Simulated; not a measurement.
Results of a calculation; reference values are marked as such.
Species: U. Configuration: [Hg] 5f5 6p4 6d1 7s2 (not the ground configuration). Code: a radial shooting solver on a logarithmic mesh with Libxc functionals. Model: Dirac Kohn-Sham, PBEsol, spin-unpolarised, spherical densities, point nucleus; open shells fill j = l - 1/2 first.

Normalised radial functions P(r) = r R(r) (large component), r in bohr:

```
   r/bohr * 5f7/2 (the largest magnitude, 0.804, reaches the edge; | marks zero)
0.0007524                             *
 0.001216                             *
 0.001965                             *
 0.003176                             *
 0.005132                             *
 0.008294                             *
   0.0134                             *
  0.02166                             *
  0.03501                             *
  0.05657                             |*
  0.09143                             |   *
   0.1478                             |        *
   0.2388                             |            *
   0.3859                             |    *
   0.6236              *              |
    1.008  *                          |
    1.629      *                      |
    2.632                *            |
    4.254                        *    |
    6.874                           * |
    11.11                             *
```

5f7/2 (empty): eigenvalue -1.240 eV, 1 radial node at r = 0.443 bohr, <r> = 1.70 bohr, 90 % of the charge inside 2.91 bohr.

Time and hardware: the calculation behind this needed 0.23 s (wall time) on one thread (processor not recorded).
